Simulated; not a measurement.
The numbers below are computed, except where a source is named.
Rg, 111 electrons, occupied as [Rn] 5f14 6d9 7s2 (a chosen configuration; the ground configuration is not known). Level of theory: scalar-relativistic Kohn-Sham, exchange-only LDA, spin-unpolarised, spherical densities, finite nucleus; Fermi nuclear charge, rms radius 6.05 fm (estimated from 0.836 A^(1/3) + 0.57 fm) (a radial shooting solver on a logarithmic mesh with Libxc functionals).

X-ray form factor f0, the Fourier transform of the density (f0(0) = 111):

sin(theta)/lambda (1/angstrom),f0 (electrons)
0.05,109.568
0.1,105.771
0.15,100.671
0.2,95.192
0.25,89.843
0.3,84.824
0.4,75.893
0.5,68.298
0.6,61.832
0.8,51.600
1,44.090
1.25,37.300
1.5,32.244
2,24.452

Timing: the run behind this took 0.21 s of wall time on one thread (processor not recorded).
